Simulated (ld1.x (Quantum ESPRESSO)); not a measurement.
## Scattering properties, TM potential for neon (Ne)

```json
{
  "Element": "neon (Ne)",
  "Generator": "ld1.x (Quantum ESPRESSO) 7.5",
  "Type": "norm-conserving Troullier–Martins (Kleinman–Bylander form)",
  "Functional": "LDA (PZ)",
  "Relativity": "scalar-relativistic",
  "Frozen core": "[He]",
  "Valence charge": "8",
  "Reference configuration": "2s2 2p6",
  "Partial waves": "2s (bound): rc 0.30 bohr; 2p (bound): rc 1.20 bohr; 3d channel at 0.15 Ry: rc 1.30 bohr",
  "Local potential": "all-electron potential smoothed inside 1.25 bohr (lloc = -1)",
  "Core correction": "none"
}
```

The phase is arctan(r·u′/u) with u = r·R(r), unwrapped; energies in Ry, scanned from -5 to 5 Ry. A pole is an energy at which the radial function vanishes at the test radius. The pseudo phase is shifted by a multiple of π to meet the all-electron one at the reference energy, and phase errors are pseudo minus all-electron; the curves can meet again beyond the range given. Levels narrower than the energy grid can be missing from the lists of poles.

```tsv
channel	radius (bohr)	reference energy (Ry)	poles, all-electron	poles, pseudo	unbroken range about the reference energy with phases within 0.05 rad	phase error 1 Ry above the reference energy (rad)
s	1.41	-2.65	-1.28	-1.35, 0.06	below -0.6	-0.005
p	1.41	-0.99	0.33	0.35	below 4.4	+0.003
d	1.41	0.15	none	none	the whole range	+0.000
```

A Bessel basis up to 400 Ry misses an occupied level by 0.12 Ry, so cutoffs and ghosts were not judged.

Phases in the d channel:

| E (Ry) | all-electron | pseudo |
| --- | --- | --- |
| -5.00 | 1.310 | 1.310 |
| -4.74 | 1.305 | 1.305 |
| -4.48 | 1.301 | 1.301 |
| -4.22 | 1.296 | 1.296 |
| -3.96 | 1.291 | 1.291 |
| -3.70 | 1.285 | 1.285 |
| -3.44 | 1.279 | 1.279 |
| -3.18 | 1.273 | 1.273 |
| -2.92 | 1.267 | 1.267 |
| -2.66 | 1.260 | 1.260 |
| -2.40 | 1.252 | 1.253 |
| -2.14 | 1.245 | 1.245 |
| -1.88 | 1.236 | 1.236 |
| -1.62 | 1.227 | 1.227 |
| -1.36 | 1.218 | 1.218 |
| -1.10 | 1.207 | 1.207 |
| -0.84 | 1.196 | 1.196 |
| -0.58 | 1.184 | 1.184 |
| -0.32 | 1.170 | 1.170 |
| -0.06 | 1.156 | 1.156 |
| 0.20 | 1.139 | 1.139 |
| 0.46 | 1.122 | 1.122 |
| 0.72 | 1.102 | 1.102 |
| 0.98 | 1.080 | 1.080 |
| 1.24 | 1.055 | 1.055 |
| 1.50 | 1.026 | 1.026 |
| 1.76 | 0.994 | 0.994 |
| 2.02 | 0.957 | 0.957 |
| 2.28 | 0.914 | 0.914 |
| 2.54 | 0.863 | 0.864 |
| 2.80 | 0.804 | 0.804 |
| 3.06 | 0.733 | 0.734 |
| 3.32 | 0.648 | 0.649 |
| 3.58 | 0.546 | 0.548 |
| 3.84 | 0.423 | 0.426 |
| 4.10 | 0.278 | 0.282 |
| 4.36 | 0.112 | 0.117 |
| 4.62 | -0.071 | -0.064 |
| 4.88 | -0.259 | -0.251 |

Timing: the calculation behind this needed 3.4 s of wall time on one thread (processor not recorded).
